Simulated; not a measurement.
`N[SiH](N)N[SiH3]` + `NCS` → `[SiH3]NCS` + `N[SiH](N)N`  (ligand exchange at the Si–N bond)

Calculated with an electronic-structure code (gas phase, PBE0-D4/def2-TZVP geometries, no zero-point term in ΔE). CBS: MP2 limit from def2 TZ/QZ plus the TZ coupled-cluster correction, frozen cores. DFT in def2-TZVPP. Each species was taken in one conformer, which may not be the lowest.

(1) Is it downhill or uphill in electronic energy at CCSD(T)/CBS, and by how much? (Best estimate.)

(2) What do these levels give: r2SCAN-D4, B2PLYP, PBE, HF/def2-TZVPP, MP2/def2-TZVPP, MP2/CBS(def2)? (Estimate.)

Largest T1 diagnostic among the species: 0.011.

Answers

(1) Computed: Uphill: ΔE = +0.06 eV.

(2) The program gave: r2SCAN-D4 0.05, B2PLYP 0.04, PBE 0.03, HF/def2-TZVPP 0.06, MP2/def2-TZVPP 0.06, MP2/CBS(def2) 0.05 eV.

Wall-clock times of runs on species here: CCSD(T)/def2-TZVPP single point (4 runs), 24 s to 17 min each. They ran on 2 to 4 threads of Arm Neoverse V1 or Arm Neoverse V2. Shared hosts; development build.
